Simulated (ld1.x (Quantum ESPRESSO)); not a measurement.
**Building the RRKJ potential for astatine (LDA (PZ), scalar-relativistic).**

ld1.x (Quantum ESPRESSO) 7.5 input, shortened:

```
&input
   title='At', zed=85., rel=1, dft='PZ', iswitch=3,
   config='[Xe] 4f14 5d10 6s2 6p5'
 /
 &inputp
   pseudotype=2, tm=.false., lloc=0,
   nlcc=.false.
 /
4
6P  2  1   5.00   0.00  1.60  1.60  0.0
5D  3  2  10.00   0.00  1.50  1.50  0.0
4F  4  3  14.00   0.00  0.80  0.80  0.0
6S  1  0   2.00   0.00  1.40  1.40  0.0
 &test
   configts(1)='4f14 5d10 6s2 6p5'
 /
```

All-electron outer shells of the reference configuration (LDA (PZ), scalar-relativistic, ld1.x):

```tsv
shell	level (eV)	outermost node (bohr)	outermost maximum (bohr)
4f	-194.85	–	0.33
5s	-186.73	0.43	0.74
5p	-116.90	0.46	0.81
5d	-39.73	0.49	0.97
6s	-19.66	0.93	1.70
6p	-6.85	1.07	2.16
```

(1) What does a ghost test show?

(2) Tests: 4f14 5d10 6s2 6p4; 4f14 5d10 6s2 6p3; 4f14 5d10 6s2 6p2; 4f14 5d10 6s2 6p4.5; 4f13 5d10 6s2 6p5; 4f14 5d10 6s1 6p5; 4f14 5d10 6s1 6p6. Which has the largest error in its energy relative to the reference configuration, and how large is it?

Results:

(1) Ghost state, extra bound levels that the all-electron valence spectrum of the same l lacks: p at -1803.6 eV. A true bound ghost makes a file unfit for plane-wave use.

(2) 4f13 5d10 6s2 6p5, with +169 meV (all-electron minus pseudo) on +210.09 eV.

The run behind this needed 4.1 s on one thread (processor not recorded).
